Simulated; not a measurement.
All-electron atom: Kr4+ in [Ar] 3d10 4s2 4p2.

All-electron calculation, scalar-relativistic Kohn-Sham, PBEsol, spin-unpolarised, spherical densities, finite nucleus; Fermi nuclear charge, rms radius 4.1884 fm. Program: a radial shooting solver on a logarithmic mesh with Libxc functionals.

Energy parts (eV):
total: -75751.333
kinetic: 77482.018
electron-nucleus: -180973.246
Hartree: 30268.841
exchange-correlation: -2528.945

Orbitals (lengths in bohr, moments of r in powers of bohr):
| orbital | occ. | eigenvalue (eV) | <r^4> |
|---|---|---|---|
| 1s | 2 | -14206.28 | 0.00001388 |
| 2s | 2 | -1920.542 | 0.002728 |
| 2p | 6 | -1705.284 | 0.001972 |
| 3s | 2 | -320.1511 | 0.1648 |
| 3p | 6 | -251.5626 | 0.1950 |
| 3d | 10 | -137.8851 | 0.2923 |
| 4s | 2 | -72.9388 | 7.882 |
| 4p | 2 | -56.4744 | 12.69 |

The highest occupied level is 4p at -56.474 eV. The density falls to 0.001 e/bohr^3 at r = 3.05 bohr. For comparison, the ionisation energy in NIST's Atomic Spectra Database is 64.7 eV (semi-empirical). In exact Kohn-Sham theory the highest level is minus the ionisation energy, but local and semilocal functionals leave it too shallow, through self-interaction and a potential that decays too fast; potentials with the right tail come closer.

Beside tabulated values, note that spin-unpolarised runs miss the spin-polarisation part of the exchange energy of open shells.

Timing: the run behind this needed 0.1 s (wall time) on one thread (processor not recorded).
